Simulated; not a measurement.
`[O]=[V]([OH])([OH])[F]` + `CB1[SiH2][SiH2]1` → `[CH3][V](=[O])([OH])[OH]` + `FB1[SiH2][SiH2]1`  (redistribution)

Computed with an electronic-structure code on PBE0-D4/def2-TZVP structures; ΔE is electronic, products minus reactants. CCSD(T)/CBS is the MP2 limit (def2-TZVPP, def2-QZVPP) plus CCSD(T) − MP2 in def2-TZVPP, frozen cores. Functionals use def2-TZVPP. HSE06 is defined as in plane-wave codes. For V outer-core shells are correlated without core-valence functions, which leaves a few kJ/mol of doubt a bond. Scalar relativity is left out up to krypton. Each species was taken in one conformer, which may not be the lowest.

```json
{"level": "HSE06-D4", "ΔE (kJ/mol)": "81.5"}
{"level": "r2SCAN", "ΔE (kJ/mol)": "90.0"}
{"level": "r2SCAN0", "ΔE (kJ/mol)": "79.3"}
{"level": "RPA@PBE/def2-TZVPP", "ΔE (kJ/mol)": "75.5"}
```

Problem. What does CCSD(T)/CBS give? (An estimate is asked.)

Solution. The calculation gave: +71.2 kJ/mol. The listed levels differ from it by 10.3, 18.8, 8.1, 4.3 kJ/mol.

Largest T1 diagnostic among the species: 0.032, so the coupled-cluster value is less sure than usual.

From r2SCAN to r2SCAN0 (25 % exact exchange), in def2-TZVPP and without D4, ΔE moves by −10.7 kJ/mol. At CCSD(T), def2-SVP lies +14.3 kJ/mol from the extrapolated value and def2-TZVPP +4.2 kJ/mol.

CCSD(T)/CBS has its own doubt, a few kJ/mol and more with outer-core shells, so smaller differences from it don't rank the levels.

Wall times of runs on species here (7 to 11 atoms): HSE06-D4/def2-TZVPP single point, 3 s on 4 threads; CCSD(T)/def2-SVP single point (4 runs), 3.1 to 8.5 s each on 2 to 4 threads; PBE0-D4/def2-TZVP relaxation (4 runs), 12 to 35 s each on 2 to 4 threads; CCSD(T)/def2-TZVPP single point (4 runs), 76 s to 7.2 min each on 2 to 4 threads. They ran on AMD EPYC 9R45 or Arm Neoverse V1 (where recorded). Some hosts were shared with other jobs. The program was a development build.
